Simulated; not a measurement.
The numbers below are computed, except where a source is named.
No LIX, 44 electrons, occupied as [Kr] 4d8.

Code: a radial shooting solver on a logarithmic mesh with Libxc functionals. Model: scalar-relativistic Kohn-Sham, r2SCAN, spin-polarised, spherical densities, finite nucleus; open shells are filled with parallel spins first (spin-orbit coupling, left out, can overturn this in heavy ions); meta-GGA in the generalised Kohn-Sham scheme; Fermi nuclear charge, rms radius 5.9 fm (estimated from 0.836 A^(1/3) + 0.57 fm).

Energy parts (eV):
total: -924452.98
kinetic: 1158308.62
electron-nucleus: -2248366.76
Hartree: 177516.68
exchange-correlation: -11911.53

Orbitals (lengths in bohr, moments of r in powers of bohr):
\begin{tabular}{lrrrrr}
orbital & occ. & eigenvalue (eV) & <r^4> & <r> & <1/r> \\ \hline
1s up & 1 & -153274.5 & 1.106e-07 & 0.01161 & 149.8 \\
1s down & 1 & -153274.5 & 1.106e-07 & 0.01161 & 149.8 \\
2s up & 1 & -32460.97 & 0.00001430 & 0.04868 & 35.42 \\
2s down & 1 & -32456.17 & 0.00001430 & 0.04867 & 35.42 \\
2p up & 3 & -26484.41 & 0.00001471 & 0.04690 & 27.64 \\
2p down & 3 & -26480.17 & 0.00001471 & 0.04690 & 27.64 \\
3s up & 1 & -10750.96 & 0.0004836 & 0.1250 & 13.02 \\
3s down & 1 & -10749.82 & 0.0004832 & 0.1250 & 13.02 \\
3p up & 3 & -9112.425 & 0.0006209 & 0.1312 & 10.89 \\
3p down & 3 & -9111.019 & 0.0006200 & 0.1312 & 10.89 \\
3d up & 5 & -7938.696 & 0.0004779 & 0.1199 & 9.942 \\
3d down & 5 & -7935.265 & 0.0004776 & 0.1199 & 9.941 \\
4s up & 1 & -4861.365 & 0.007388 & 0.2543 & 6.104 \\
4s down & 1 & -4851.381 & 0.007399 & 0.2543 & 6.102 \\
4p up & 3 & -4275.187 & 0.009836 & 0.2716 & 5.320 \\
4p down & 3 & -4265.500 & 0.009859 & 0.2717 & 5.316 \\
4d up & 5 & -3806.996 & 0.01033 & 0.2713 & 4.899 \\
4d down & 3 & -3797.103 & 0.01036 & 0.2715 & 4.898 \\
\end{tabular}

The highest occupied level is 4d down at -3797.1 eV. Summed over all electrons, <r^2> = 1.667 bohr^2, which gives a Langevin (diamagnetic) susceptibility term of -1.32 x 10^-6 cm^3/mol. The electron density at the nucleus is 1.634e+07 e/bohr^3 (large components only). For comparison, the ionisation energy in NIST's Atomic Spectra Database is 3790 eV (theoretical). In exact Kohn-Sham theory the highest level is minus the ionisation energy, but local and semilocal functionals leave it too shallow, through self-interaction and a potential that decays too fast; potentials with the right tail come closer. The density falls to 0.001 e/bohr^3 at r = 0.78 bohr.

The run behind this took 0.17 s of wall time on one thread (processor not recorded).
